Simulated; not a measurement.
Species: CH$_{4}$OSi$_{2}$, SMILES `O=C[Si][SiH3]` (charge 0, multiplicity 3).

**Question.** Give a relaxed geometry from PBE0-D3(BJ)/def2-TZVP.

**Answer.** This is not unique; one that fits is the end point of this relaxation (other conformers can exist; outside a Z-matrix the atoms follow the SMILES, hydrogens last).
Z-matrix (Å, degrees):
```
Si
C 1 1.8927
O 2 1.2134 1 115.01
H 2 1.1066 3 121.21 1 179.95
Si 1 2.3485 2 108.08 4 -179.93
H 5 1.4859 1 110.61 2 60.82
H 5 1.4860 6 110.11 1 122.58
H 5 1.4865 6 109.15 7 119.78
```
